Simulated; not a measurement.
Computed with an electronic-structure code on PBE0-D4/def2-TZVP structures; ΔE is electronic, products minus reactants. CBS: MP2 limit from def2 TZ/QZ plus the TZ coupled-cluster correction, frozen cores. DFT in def2-TZVPP. B3LYP here is the variant with VWN-RPA as its local correlation; programs differ in this. HSE06 is defined as in plane-wave codes. One conformer a species, not always the lowest.

Reaction (isomerisation): `BN=CO` → `OB1CN1`

`BN=CO`:

```xyz
8

B     0.348   -0.607    1.380
N    -0.128   -0.003    0.257
C    -0.593    0.558   -0.743
O    -0.016    0.590   -1.957
H     0.056   -1.749    1.599
H     1.057    0.012    2.122
H    -1.540    1.098   -0.752
H     0.816    0.102   -1.906
```

`OB1CN1`:

Cartesian coordinates in Å:
```
O 1.487 1.248 -0.077
B 0.490 0.343 -0.135
C -0.569 -0.613 0.453
N -0.366 -0.284 -0.988
H 1.842 1.354 0.808
H -0.384 -1.651 0.725
H -1.456 -0.197 0.936
H -1.044 -0.200 -1.722
```

```json
{"level": "B3LYP-D4", "ΔE (kJ/mol)": "-40.6"}
{"level": "CAM-B3LYP-D4", "ΔE (kJ/mol)": "-49.7"}
{"level": "PBE0", "ΔE (kJ/mol)": "-59.3"}
{"level": "r2SCANh", "ΔE (kJ/mol)": "-54.8"}
{"level": "HSE06", "ΔE (kJ/mol)": "-59.0"}
{"level": "CCSD(T)/def2-SVP", "ΔE (kJ/mol)": "-48.7"}
{"level": "HF/def2-TZVPP", "ΔE (kJ/mol)": "-41.0"}
{"level": "SCS-MP2/def2-QZVPP", "ΔE (kJ/mol)": "-58.9"}
```

(1) What does CCSD(T)/CBS give? (Best estimate.)

Largest T1 diagnostic among the species: 0.015.

Answers

(1) Computed: -59.5 kJ/mol. The listed levels differ from it by 18.9, 9.8, 0.2, 4.7, 0.5, 10.8, 18.5, 0.6 kJ/mol.

From PBE to PBE0 (25 % exact exchange), in def2-TZVPP and without D4, ΔE moves by −12.4 kJ/mol. In def2-TZVPP, CCSD(T) changes the Hartree–Fock value by −13.5 kJ/mol (the triples alone add +3.0 kJ/mol) and MP2 changes it by −23.3 kJ/mol. At CCSD(T), def2-SVP lies +10.8 kJ/mol from the extrapolated value and def2-TZVPP +5.1 kJ/mol.

CCSD(T)/CBS has its own doubt, a few kJ/mol and more with outer-core shells, so smaller differences from it don't rank the levels.

Wall times of runs on species here (8 atoms): CCSD(T)/def2-SVP single point (2 runs), 2 to 3.4 s each; PBE0-D4/def2-TZVPP single point (2 runs), 2.1 to 3.5 s each; B3LYP-D4/def2-TZVPP single point (2 runs), 2.9 to 4.3 s each; MP2/def2-QZVPP single point (2 runs), 13 to 22 s each; CCSD(T)/def2-TZVPP single point (2 runs), 42 to 69 s each; PBE0-D4/def2-TZVP vibrational analysis (2 runs), 75 s to 2 min each. They ran on 2 threads of Arm Neoverse N1 or Arm Neoverse V1. The hosts were shared, so the times are rough. The program was a development build.
